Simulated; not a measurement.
A set of 12 reactions (redistribution), with CCSD(T)/CBS values in kJ/mol:

```json
{"reaction": "`[OH][SnH]([F])[F]` + `[SiH3]O[Si]Br` → `[F][SnH]([F])[O][SiH3]` + `O[Si]Br`", "ΔE": "-1.8"}
{"reaction": "`[CH3][Ga]([CH3])[NH2]` + `F[CH2][GaH][F]` → `[CH3][Ga]([NH2])[CH2]F` + `[CH3][GaH][F]`", "ΔE": "-5.9"}
{"reaction": "`O[SiH](Cl)[SiH2]F` + `O[SiH](O)S[SiH3]` → `O[SiH](O)S[SiH](O)Cl` + `F[SiH2][SiH3]`", "ΔE": "-24.3"}
{"reaction": "`N[SiH2]OBF` + `O=[CH][AlH][F]` → `F[BH][AlH][F]` + `N[SiH2]OC=O`", "ΔE": "148.9"}
{"reaction": "`B[Si](O)(F)Cl` + `[CH3][Ga]([F])[I]` → `B[Si](O)(F)F` + `[CH3][Ga]([Cl])[I]`", "ΔE": "-81.9"}
{"reaction": "`F[Si](F)(F)BCl` + `CN[SiH3]` → `F[Si](F)(F)[SiH3]` + `CNBCl`", "ΔE": "-123.8"}
{"reaction": "`[GeH3][CH2]CBr` + `CN([SiH3])[SiH3]` → `C[N]([SiH3])[GeH3]` + `[SiH3]CCBr`", "ΔE": "37.9"}
{"reaction": "`C=C[SiH](Cl)Cl` + `O[SiH](O)C[SiH](F)F` → `O[SiH](O)C[SiH](Cl)Cl` + `C=C[SiH](F)F`", "ΔE": "-3.2"}
{"reaction": "`[CH3][GeH3]` + `O=COC(F)[SiH3]` → `O=C[O][GeH3]` + `CC(F)[SiH3]`", "ΔE": "-77.4"}
{"reaction": "`N#[C][AlH][Cl]` + `CSB(Cl)Cl` → `C[S][AlH][Cl]` + `N#CB(Cl)Cl`", "ΔE": "4.9"}
{"reaction": "`[GeH3][SiH2][SiH2][SiH2][GeH3]` + `CO[SiH3]` → `[SiH3][SiH2][SiH2][GeH3]` + `CO[SiH2][GeH3]`", "ΔE": "14.9"}
{"reaction": "`C/N=C\\[Se]C` + `OC(O)N[SiH3]` → `C[Se]C(O)O` + `C/N=C/N[SiH3]`", "ΔE": "-12.9"}
```

Gas-phase electronic energies from the program, PBE0-D4/def2-TZVP geometries. CCSD(T)/CBS is the MP2 limit (def2-TZVPP, def2-QZVPP) plus CCSD(T) − MP2 in def2-TZVPP, frozen cores. This one scheme is used for every species. Double bonds are as drawn, so ΔE can hold a change between cis and trans. Functionals use def2-TZVPP. B3LYP here is the variant with VWN-RPA as its local correlation; programs differ in this. def2 core potentials past Kr. For Br, Ga, Ge, I, Se, Sn outer-core shells are correlated without core-valence functions, which leaves a few kJ/mol of doubt a bond. Scalar relativity is left out up to krypton. One conformer a species, not always the lowest.

(1) Give the mean, mean absolute and largest difference (level minus CCSD(T)/CBS, kJ/mol) for: PBE-D4, r2SCAN-D4, PBE0-D4, B3LYP-D4, ωB97X-V, ωB97M-V, PBE, r2SCAN, B3LYP, HF/def2-TZVPP, CCSD(T)/def2-TZVPP, HF/def2-QZVPP, MP2/CBS(def2), CCSD/CBS(def2). (An estimate is asked.)

The largest T1 diagnostic in the set is 0.015, for `O=[CH][AlH][F]` (customary mark 0.02).

CCSD(T)/CBS is a level of theory with its own doubt, and the functionals carry their triple-zeta basis error, so these figures describe this set and don't rank the functionals.

## Answers

(1) The calculation gave: 
```tsv
level	mean	mean absolute	largest
PBE-D4	-2.1	6.8	-19.9
r2SCAN-D4	-1.4	3.7	-9.7
PBE0-D4	-2.3	4.7	-16.4
B3LYP-D4	-0.8	2.5	-5.5
ωB97X-V	-1.4	3.0	-12.7
ωB97M-V	-0.5	1.8	-5.8
PBE	-2.4	7.5	-19.6
r2SCAN	-1.4	3.8	-9.6
B3LYP	-1.2	3.9	-8.4
HF/def2-TZVPP	-1.6	4.5	-11.4
CCSD(T)/def2-TZVPP	-0.1	1.0	-2.4
HF/def2-QZVPP	-1.5	4.8	-10.9
MP2/CBS(def2)	0.7	1.7	4.6
CCSD/CBS(def2)	-0.1	1.1	-2.4
```

Wall times of runs on species here (4 to 17 atoms): PBE-D4/def2-TZVPP single point (48 runs), 0.9 to 18 s each on 2 to 8 threads, plus one NVIDIA H100 GPU for 4 of the runs; B3LYP-D4/def2-TZVPP single point (48 runs), 1.6 to 22 s each on 2 to 8 threads, plus one NVIDIA H100 GPU for 4 of the runs; CCSD(T)/def2-QZVPP single point (2 runs), 4.2 to 7 s each on one NVIDIA H100 GPU, with 2 threads; wB97M-V/def2-TZVPP single point (48 runs), 3.5 to 39 s each on 2 to 8 threads, plus one NVIDIA H100 GPU for 4 of the runs; PBE0-D4/def2-TZVP relaxation (48 runs), 8.5 s to 3.1 min each on 2 to 8 threads, plus one NVIDIA H100 GPU for 5 of the runs; PBE0-D4/def2-TZVP vibrational analysis (36 runs), 35 s to 9.5 min each on 2 to 8 threads. They ran on various AMD EPYC, Arm Neoverse and Intel Xeon processors (where recorded). Some hosts and some GPUs were shared, so the times are rough. The program was a development build.
